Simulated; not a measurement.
Values are calculated unless marked as measured or tabulated.
Th I, configuration [Rn] 6d2 7s2 (the NIST ground configuration).

Level of theory: scalar-relativistic Kohn-Sham, LDA (Slater exchange, VWN5 correlation), spin-unpolarised, spherical densities, finite nucleus; Fermi nuclear charge, rms radius 5.7848 fm; hard spherical wall at 12 bohr (a radial shooting solver on a logarithmic mesh with Libxc functionals).

Energy parts (Ry):
| part | energy |
|---|---|
| total | -52840.4036 |
| kinetic | 61504.0097 |
| electron-nucleus | -133209.6687 |
| Hartree | 19745.4387 |
| exchange-correlation | -880.1833 |

Orbitals (lengths in bohr, moments of r in powers of bohr; r(90%) holds 90 % of the orbital's charge):
| orbital | occ. | eigenvalue (Ry) | <r^2> | r(90%) |
|---|---|---|---|---|
| 1s | 2 | -8072.222 | 0.0002789 | 0.0261 |
| 2s | 2 | -1497.172 | 0.004178 | 0.0925 |
| 2p | 6 | -1254.396 | 0.003691 | 0.0897 |
| 3s | 2 | -375.2441 | 0.02677 | 0.224 |
| 3p | 6 | -307.4222 | 0.02845 | 0.234 |
| 3d | 10 | -246.2519 | 0.02365 | 0.220 |
| 4s | 2 | -94.27506 | 0.1244 | 0.475 |
| 4p | 6 | -72.08141 | 0.1445 | 0.515 |
| 4d | 10 | -48.98374 | 0.1583 | 0.549 |
| 4f | 14 | -24.23656 | 0.1610 | 0.576 |
| 5s | 2 | -20.79684 | 0.5433 | 0.985 |
| 5p | 6 | -14.00575 | 0.6911 | 1.12 |
| 5d | 10 | -6.68652 | 0.9803 | 1.35 |
| 6s | 2 | -3.38667 | 2.620 | 2.17 |
| 6p | 6 | -1.72496 | 3.957 | 2.70 |
| 7s | 2 | -0.33377 | 18.30 | 5.87 |
| 6d | 2 | -0.23458 | 11.59 | 4.88 |
| 7p | 0 | -0.09172 | 33.21 | 7.89 |
| 7d | 0 | 0.13123 | 56.23 | 9.65 |

The highest occupied level is 6d at -3.192 eV. Summed over all electrons, <r^2> = 109.2 bohr^2, which gives a Langevin (diamagnetic) susceptibility term of -86.5 x 10^-6 cm^3/mol.

The run behind this needed 0.15 s on one thread (processor not recorded).
